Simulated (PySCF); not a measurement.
2-ethyl-1-pentene (SMILES C=C(CC)CCC)

Cartesian coordinates in Å; atom numbers follow the order of the lines, from 1:
```xyz
21

C    -0.8794    2.1785   -0.1901
C    -0.6647    0.8735   -0.1337
C    -1.6591   -0.1078   -0.6933
C    -2.3278   -0.9472    0.3965
C     0.5820    0.3108    0.4913
C     1.5193   -0.3300   -0.5381
C     2.8176   -0.7946    0.1096
H    -1.7652    2.5930   -0.6418
H    -0.1789    2.8901    0.2140
H    -2.4296    0.4397   -1.2400
H    -1.1592   -0.7745   -1.4001
H    -1.6069   -1.5906    0.8949
H    -2.7884   -0.3008    1.1405
H    -3.0994   -1.5785   -0.0387
H     1.1197    1.1130    1.0007
H     0.3154   -0.4388    1.2399
H     1.7393    0.3990   -1.3215
H     1.0271   -1.1846   -1.0062
H     3.3433    0.0457    0.5581
H     2.6148   -1.5255    0.8899
H     3.4712   -1.2534   -0.6287
```

Computed, not measured: GIAO CAM-B3LYP/pcSseg-1 magnetisability, rotational g tensor and spin-rotation constants, non-relativistic, gas phase (PySCF 2.14.0). Geometry: GFN2-xTB.

Q: What are the magnetisability and the molar susceptibility?

A: Isotropic -1315 × 10⁻³⁰ J/T², or -79.2 × 10⁻⁶ cm³/mol; principal values -1417, -1284, -1245 × 10⁻³⁰ J/T², anisotropy 156 × 10⁻³⁰ J/T² (root of half the summed squared differences of the principal values). The susceptibility is in cgs units.

Q: Split it along the inertial axes a, b, c into diamagnetic and paramagnetic parts about the centre of mass, with the quadrupole moment.

A: 
| axis | χ (10⁻⁶ cm³/mol) | diamagnetic (10⁻⁶ cm³/mol) | paramagnetic (10⁻⁶ cm³/mol) | summed x² of all electrons (Å²) | quadrupole Θ (D Å) |
| --- | --- | --- | --- | --- | --- |
| a | -78.6 | -454.8 | 376.2 | 198.9 | +0.64 |
| b | -76.8 | -970.0 | 893.2 | 77.5 | +0.87 |
| c | -82.2 | -1172.6 | 1090.4 | 29.7 | -1.52 |

Anisotropies 2χaa − χbb − χcc = +1.8 and 2χbb − χaa − χcc = +7.3 × 10⁻⁶ cm³/mol. Θ is traceless in Buckingham's convention.

Q: And the rotational g tensor?

A: 
```csv
axis,rotational constant (GHz),g,nuclear part,electronic part
a,3.7676,-0.0105,0.6554,-0.6659
b,1.4921,-0.0055,0.6206,-0.6261
c,1.2042,-0.0006,0.6163,-0.6169
```
Asymmetric top; isotopes 12C, 1H; no vibrational averaging.

Run time: the PySCF run behind this (21 atoms in its input) took 37 s (wall time) on one thread of Arm Neoverse V2, with a peak memory of 1 GiB. The host was shared with other jobs, which can slow a run.
